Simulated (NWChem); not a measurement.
```
               SMILES            formula  geometry optimised at
-  ------------------  -----------------  ---------------------
A  [CH3][Al]([SH])[F]            CH4AlFS          PBE0/def2-SVP
B    [F][Al]([F])[Cl]             AlClF2          PBE0/def2-SVP
C      CN[SiH2][SiH3]            CH9NSi2    PBE-D3(BJ)/def2-SVP
D          O(C)[Si]Br  CH3BrOSi, singlet    PBE-D3(BJ)/def2-SVP
```

Rank by dipole moment, lowest first, as NWChem gives it at B97-2/6-31G*. Flexible species stand in one conformer each, which need not be the lowest.

B (0.10 D), C (1.47 D), D (2.09 D), A (2.93 D)
